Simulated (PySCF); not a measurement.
BaF, doublet, at a GFN2-xTB geometry (such geometries of metal compounds can be far from the true shape) (the spin is typed, not shown lowest) (core potentials on Ba). Base run: CAMB3LYP/def2-SV(P) in PySCF.

Here is a job for PySCF.
```python
from pyscf import gto, scf, dft

mol = gto.M(
    atom='''
Ba   -0.000000   -0.000000   -0.274013
F     0.000000    0.000000    1.704968
''',
    basis='def2-sv(p)',
    ecp={'Ba': 'def2-sv(p)'},
    charge=0,
    spin=1,
    verbose=4,
)

mf = dft.UKS(mol)
mf.xc = 'camb3lyp'
mf.kernel()
```

The base run was repeated with changes; each row names its change, and settings that it needs were set with it.

```
change                                                           ΔE vs base (kcal/mol)  <S^2>  SCF cycles  dipole (D)
---------------------------------------------------------------  ---------------------  -----  ----------  ----------
base                                                                             0.000  0.750          11        1.79
charge = 2; multiplicity = 2                                                       [?]    [?]           8           -
charge = 0; multiplicity = 4; reference = restricted open-shell                  195.0  3.750          10        0.83
charge = 1; multiplicity = 1                                                     107.0  0.000           9           -
charge = 0; multiplicity = 6                                                     528.7  8.755          18        1.70
charge = 1; multiplicity = 3                                                     286.8  2.002          10           -
charge = -1; multiplicity = 1                                                   -12.06  0.000          10           -
reference = restricted open-shell                                                0.022  0.750          10        1.79
charge = 0; multiplicity = 4                                                       [?]    [?]          11         [?]
```

Problem. Complete the blanks.

Solution. 
- charge = 2; multiplicity = 2, ΔE vs base (kcal/mol): 514.4
- charge = 2; multiplicity = 2, <S^2>: 0.752
- charge = 0; multiplicity = 4, ΔE vs base (kcal/mol): 193.7
- charge = 0; multiplicity = 4, <S^2>: 3.754
- charge = 0; multiplicity = 4, dipole (D): 0.84

Open shells are given as the SCF converged; they aren't shown to be the lowest states, and a large step between rows can be another state.

All states are at the same geometry, so the differences are vertical. Another spin state of an ion may lie lower. Anions depend strongly on diffuse functions, and one that lies above the neutral species isn't bound at this level. A row whose <S^2> is well above S(S+1) is a mixture of spin states.
